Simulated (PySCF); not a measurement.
Isomers of C8H8O2Ru (singlet state). Computed with PySCF, PBE0-D3(BJ)/def2-SVP geometry optimisation, gas phase, def2 core potentials past Kr. One conformer each; no zero-point energy, no entropy. No frequencies were run at this level. Point groups hold within 0.08 Å.

**Question.** Order them by energy at this level, lowest first, and give relative energies in kcal/mol.
A. Ru(C5H4Me)(CO)2H, `[H][Ru+]1234(<-[C-]#[O+])(<-[C-]#[O+])<-[cH]5[cH]->1[cH]->2[c-]->3(C)[cH]->45`
B. RuCp(CO)2Me (`[CH3][Ru+]1234(<-[C-]#[O+])(<-[C-]#[O+])<-[cH]5[cH]->1[cH]->2[cH-]->3[cH]->45`)

**Answer.** A (0.0), B (12.1).

```
                                                                       SMILES      E (Eh)  E rel (kcal/mol)  dipole (D)  point group       A, B, C (MHz)
[H][Ru+]1234(<-[C-]#[O+])(<-[C-]#[O+])<-[cH]5[cH]->1[cH]->2[c-]->3(C)[cH]->45  -554.24816               0.0        3.66           C1  1326, 903.3, 628.2
[CH3][Ru+]1234(<-[C-]#[O+])(<-[C-]#[O+])<-[cH]5[cH]->1[cH]->2[cH-]->3[cH]->45  -554.22885              12.1        3.19            –  1301, 921.4, 770.4
```

**Question.** How do the relative energies change in single points at PBE0/pcSseg-1 (def2-TZVP on Ru) (no added dispersion term) on the same geometries?

**Answer.** 
| SMILES | PBE0-D3(BJ)/def2-SVP (kcal/mol) | PBE0/pcSseg-1 (def2-TZVP on Ru) (kcal/mol) | shift |
| --- | --- | --- | --- |
| [H][Ru+]1234(<-[C-]#[O+])(<-[C-]#[O+])<-[cH]5[cH]->1[cH]->2[c-]->3(C)[cH]->45 | 0.0 | 0.0 | 0.0 |
| [CH3][Ru+]1234(<-[C-]#[O+])(<-[C-]#[O+])<-[cH]5[cH]->1[cH]->2[cH-]->3[cH]->45 | 12.1 | 11.7 | -0.4 |

Each column counts from its own lowest isomer. The order is unchanged; the largest shift is 0.4 kcal/mol.

Wall times with 19 atoms in the input: PBE0/pcSseg-1 Ru:def2-TZVP NMR shielding (2 runs), 65 s to 4.2 min each; PBE0-D3(BJ)/def2-SVP geometry optimisation (2 runs), 7 to 48 min each. They ran on one thread of Intel Xeon 6975P-C or Intel Xeon at 2.5 GHz. Each time covers all that its run computed. The hosts were shared with other jobs.
